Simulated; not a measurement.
Results of a calculation; reference values are marked as such.
Exchange energies: the exact (Fock) value of the Kohn-Sham orbitals and density-functional approximations, in hartree. Species: No2+ [Rn] 5f14; Co26+ 1s1; He [He]; Ra [Rn] 7s2; Hg+ [Xe] 4f14 5d10 6s1. Code: a radial shooting solver on a logarithmic mesh with Libxc functionals. Model: non-relativistic Kohn-Sham, PBE, spin-polarised, spherical densities, point nucleus. Every spin shell is full or empty, so the densities are truly spherical. Functionals are evaluated on that one density, not self-consistently.

functional	No2+	Co26+	He	Ra	Hg+
exact	-511.509	-8.43117	-1.01337	-401.304	-344.931
LDA	-494.31	-7.2322	-0.87522	-386.51	-331.88
PBEsol	-503.38	-7.8979	-0.95917	-394.20	-338.79
PW91	-511.87	-8.2808	-1.0082	-401.32	-345.14
PW86	-509.29	-8.4019	-1.0247	-399.47	-343.64
B86b	-511.58	-8.3355	-1.0150	-401.12	-344.99
G96	-514.14	-8.3974	-1.0194	-403.02	-346.59
EV93	-508.78	-8.7439	-1.0677	-398.97	-343.22
r2SCAN	-510.45	-8.4318	-1.0202	-400.35	-344.36
TASK	-503.23	-8.4318	-1.0202	-394.08	-338.70

Timing: 5 timed runs behind this took 0.04 to 0.33 s of wall time each (median 0.3 s), on one thread (processor not recorded).
